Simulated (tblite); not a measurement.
Species: C7H9O (doublet state).
Z-matrix (Å and degrees, GFN2-xTB geometry), rows numbered from 1:
```
C 
O   1  1.4068
C   2  1.4070  1  113.39
C   3  1.4847  2  115.19  1   -71.28
C   4  1.4190  3  126.98  2   -21.56
C   5  1.3655  4  107.81  3  -178.87
C   6  1.4563  5  108.25  4    -0.15
C   7  1.3594  6  108.09  5     0.31
H   1  1.0977  2  110.99  3   -59.64
H   1  1.0881  2  106.38  3  -178.51
H   1  1.0956  2  111.71  3    61.86
H   3  1.1045  2  110.53  1    53.64
H   3  1.1000  2  105.08  1   169.03
H   5  1.0729  4  124.80  3     0.41
H   6  1.0743  5  127.19  4   179.46
H   7  1.0739  6  124.49  5  -179.79
H   8  1.0736  4  124.64  3    -1.40
```

Calculated harmonic vibrations of the isolated species, GFN2-xTB (tblite), most abundant isotopes, no scaling. The method is semi-empirical: single wavenumbers can be off by several per cent or more. One conformer, not necessarily the lowest. Open shells enter through the occupations alone, without spin polarisation, and single modes of such species can be off by tens of per cent.

Harmonic wavenumbers (cm⁻¹): 51.7, 106.6, 150.9, 208.3, 221.8, 353.2, 468.7, 480.2, 539.0, 605.7, 685.1, 743.3, 784.4, 814.3, 831.1, 906.1, 918.7, 968.4, 997.5, 1039.1, 1082.9, 1090.2, 1104.1, 1133.0, 1141.3, 1201.2, 1235.8, 1277.0, 1314.1, 1389.0, 1404.3, 1417.6, 1468.4, 1484.4, 1490.3, 1518.5, 2814.2, 2879.9, 2898.8, 2931.5, 3030.9, 3135.6, 3141.3, 3153.1, 3161.9.

A = 4975, B = 1335, C = 1181 MHz; mass 109.065 u (most abundant isotopes); point group C1, symmetry number 1; spin multiplicity 2.

Question: Zero-point energy?

Answer: ½Σν̃ = 29887 cm⁻¹ = 85.45 kcal/mol.

Question: Entropy at 298.15 K, 1 bar (ideal gas, RRHO, classical rotation)?

Answer: Translation 40.00, rotation 28.11, vibration 20.62, spin (R ln 2) 1.38: S = 90.1 cal/(mol K).

Question: And Cp and H(298.15 K) − H(0)?

Answer: Cp = 32.05 cal/(mol K), of which vibrations give 24.11 (their classical limit is 45 R = 89.4); H(298.15 K) − H(0) = 5.72 kcal/mol without the zero-point energy, 3.35 from vibrations.

Question: Blend soft modes into free rotors: weight 1/[1 + (100 cm⁻¹/ν̃)⁴] for the oscillator and the rest for a rotor with moment μB/(μ + B), μ = h/(8π²ν), B = 10⁻⁴⁴ kg m². What vibrational entropy results?

Answer: 19.21 cal/(mol K) in place of 20.62, which changes −T·S at 298.15 K by +0.42 kcal/mol.

Question: Which modes carry the vibrational entropy at 298.15 K?

Answer: 51.7 cm⁻¹: 4.75; 106.6 cm⁻¹: 3.33; 150.9 cm⁻¹: 2.66; 208.3 cm⁻¹: 2.06; 221.8 cm⁻¹: 1.94; 353.2 cm⁻¹: 1.15 cal/(mol K); the other 39 give 4.72 together.

Hindered rotation and anharmonicity are outside this model. Other conformers, if any are populated, would add a mixing term that is left out. The structure is chiral; the term R ln 2 for an equal mix with its mirror image is left out.

The GFN2-xTB harmonic vibrations run behind this (17 atoms in its input) needed 0.52 s (wall time) on one thread of Arm Neoverse V1, with a peak memory of 0.18 GiB. The host was shared with other jobs.
